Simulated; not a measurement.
Reactions of `CO[SiH](Cl)C#N`.

Gas-phase electronic energies from the program, PBE0-D4/def2-TZVP geometries. CCSD(T)/CBS adds triple-zeta CCSD(T) − MP2 to the extrapolated MP2 energy (def2 sets, frozen cores). This one scheme is used for every species. Functionals use def2-TZVPP. def2 core potentials past Kr. For Ge, Sn outer-core shells are correlated without core-valence functions, which leaves a few kJ/mol of doubt a bond. Scalar relativity is left out up to krypton. Each species was taken in one conformer, which may not be the lowest.

```csv
reaction,B2PLYP (kcal/mol)
`CO[SiH](Cl)C#N` + GeH₄ → `N#[C][GeH3]` + `CO[SiH2]Cl`,3.8
`CO[SiH](Cl)C#N` + CH₃OH → `CO[SiH](Cl)OC` + `C#N`,-17.3
`CO[SiH](Cl)C#N` + `[CH3][Sn]([F])([F])[SiH3]` → `CO[SiH]([SiH3])Cl` + `[CH3][Sn]([F])([F])[C]#N`,16.2
`CO[SiH](Cl)C#N` + `O[SiH3]` → `CO[SiH](Cl)O[SiH3]` + `C#N`,-22.1
`CO[SiH](Cl)C#N` + `C[SiH2][GeH3]` → `C[SiH]([GeH3])C#N` + `CO[SiH2]Cl`,-1.4
`CO[SiH](Cl)C#N` + `F[SiH]([SiH3])[SiH3]` → `CO[SiH2]C#N` + `F[SiH]([SiH3])[SiH2]Cl`,3.6
```

(1) Give the CCSD(T)/CBS values in the same order. (An estimate is asked.)

Largest T1 diagnostic: 0.014, for `C#N`.

Results:

(1) The calculation gave: 3.9, -17.5, 15.3, -22.8, -1.4, 3.5 kcal/mol.

Wall-clock times of runs on species here: PBE0-D4/def2-TZVP vibrational analysis (13 runs), 3.6 s to 5.5 min each. They ran on 2 to 4 threads of various AMD EPYC and Arm Neoverse processors (where recorded), plus one NVIDIA H100 GPU for one of the runs. Some shared hosts and GPUs; development build.
